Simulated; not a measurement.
Calculated with an electronic-structure code (gas phase, PBE0-D4/def2-TZVP geometries, no zero-point term in ΔE). CBS: MP2 limit from def2 TZ/QZ plus the TZ coupled-cluster correction, frozen cores. Functionals use def2-TZVPP. For Se outer-core shells are correlated without core-valence functions, which leaves a few kJ/mol of doubt a bond. Scalar relativity is left out up to krypton. One conformer a species, not always the lowest.

`O[SiH](S)[SiH2][SiH3]` + `[SiH3]C[SeH]` → `[SiH3]C[Se][SiH3]` + `O[SiH]([SiH3])S`  (cleavage of the Si–Si bond)

`O[SiH](S)[SiH2][SiH3]`:

Cartesian coordinates in Å:
```
O 2.820 0.464 -0.007
Si 1.367 -0.270 -0.258
S 0.817 -0.357 -2.334
Si -0.267 0.977 0.845
Si -2.326 -0.097 0.559
H 3.561 0.180 -0.546
H 1.398 -1.687 0.198
H 1.209 -1.631 -2.495
H -0.321 2.344 0.258
H 0.065 1.092 2.293
H -3.375 0.539 1.400
H -2.740 -0.027 -0.866
H -2.206 -1.526 0.955
```

`[SiH3]C[SeH]`:

Z-matrix (Å, degrees):
```
Si
C 1 1.874
H 1 1.490 2 110.5
H 1 1.484 2 109.8 3 120.7
H 1 1.487 2 109.2 3 -119.4
Se 2 1.957 1 111.3 3 177.7
H 2 1.090 1 112.8 3 54.0
H 2 1.092 1 110.1 3 -66.6
H 6 1.470 2 95.5 1 -48.6
```

`[SiH3]C[Se][SiH3]`:

```xyz
12

Si   -0.431    1.836   -0.178
C     0.837    0.576   -0.745
Se   -0.048   -1.079   -1.353
Si   -0.224   -2.099    0.666
H     0.247    3.083    0.278
H    -1.336    2.163   -1.309
H    -1.224    1.283    0.949
H     1.566    0.325    0.026
H     1.391    0.938   -1.613
H    -0.756   -3.454    0.381
H     1.115   -2.190    1.305
H    -1.137   -1.382    1.592
```

`O[SiH]([SiH3])S`:

Cartesian coordinates in Å:
```
O 1.501 -0.985 0.703
Si 0.606 0.187 -0.032
Si -1.451 -0.786 -0.552
S 0.244 1.878 1.242
H 2.294 -0.712 1.169
H 1.314 0.735 -1.222
H -2.212 0.136 -1.437
H -2.226 -1.008 0.698
H -1.265 -2.087 -1.248
H 1.194 2.642 0.678
```

CCSD(T)/CBS gives -0.52 eV.

Problem. Another level gave -0.57 eV. Which?
A. PBE0-D4/def2-TZVPP
B. ωB97X-V/def2-TZVPP
C. ωB97M-V/def2-TZVPP
D. MP2/def2-TZVPP

Solution. D. MP2/def2-TZVPP -0.57, ωB97M-V -0.52, ωB97X-V -0.48, PBE0-D4 -0.43 eV.

Largest T1 diagnostic among the species: 0.013.

From PBE to PBE0 (25 % exact exchange), in def2-TZVPP and without D4, ΔE moves by −0.03 eV.

CCSD(T)/CBS has its own doubt, a few kJ/mol and more with outer-core shells, so smaller differences from it don't rank the levels.

Wall-clock times of runs on species here (9 to 13 atoms): PBE0-D4/def2-TZVPP single point (4 runs), 3.8 to 6 s each; B97M-V/def2-TZVPP single point (3 runs), 9 to 14 s each; wB97X-V/def2-TZVPP single point (4 runs), 8.5 to 12 s each; PBE0-D4/def2-TZVP relaxation (4 runs), 26 s to 1.7 min each; PBE0-D4/def2-TZVP vibrational analysis (3 runs), 2.3 to 2.6 min each; CCSD(T)/def2-TZVPP single point (4 runs), 1.7 to 7.5 min each. They ran on 2 to 4 threads of various AMD EPYC and Arm Neoverse processors. The hosts were shared, and the program was a development build.
